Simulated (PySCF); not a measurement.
**Po (polonium, neutral) across methods**

[Xe] 4f14 5d10 6s2 6p3 7s1, high-spin 5S determinant (an excited configuration). Computed with PySCF 2.14 in aug-cc-pVTZ-PP with one added diffuse shell each of d, f type with ECP60MDF (6s5p5d3f, 67 functions), with scalar relativity through the core potential.

| method | E (hartree) | mean ε 6s β (eV) | mean ε 6p α (eV) | mean ε 7s α (eV) | Σ⟨r²⟩ (bohr²) | ⟨S²⟩ |
| --- | --- | --- | --- | --- | --- | --- |
| UHF | -236.57595 | -21.431 | -13.039 | -3.239 | 92.57 | 6.004 |
| PW91 | -237.7304 | -18.762 | -8.949 | -1.980 | 90.34 | 6.001 |
| BHandHLYP | -237.5061 | -20.780 | -10.989 | -2.533 | 91.18 | 6.001 |
| LDA | -237.3099 | -19.187 | -9.004 | -2.098 | 90.17 | 6.001 |
| r2SCAN | -237.7240 | -18.778 | -9.460 | -1.953 | 91.26 | 6.003 |
| wB97M-V | -237.5563 | -21.960 | -12.282 | -3.452 | 91.15 | 6.002 |
| PBE | -237.6409 | -18.685 | -8.902 | -1.942 | 90.51 | 6.001 |
| PBE0 | -237.6237 | -19.708 | -10.116 | -2.347 | 90.74 | 6.002 |
| B97-3 | -237.6521 | -19.772 | -10.044 | -2.272 | 91.22 | 6.002 |

Energies and moments cover only the electrons outside the core potential. Spin-orbit coupling, which splits the p, d and f shells strongly at this Z, is absent. Spin-orbit coupling is strong in this species (close to jj coupling), so the high-spin LS determinant is a model state, not a physical level. The outer electron is Rydberg-like, and this basis confines it to a smaller radius and binds it less than a complete one would.
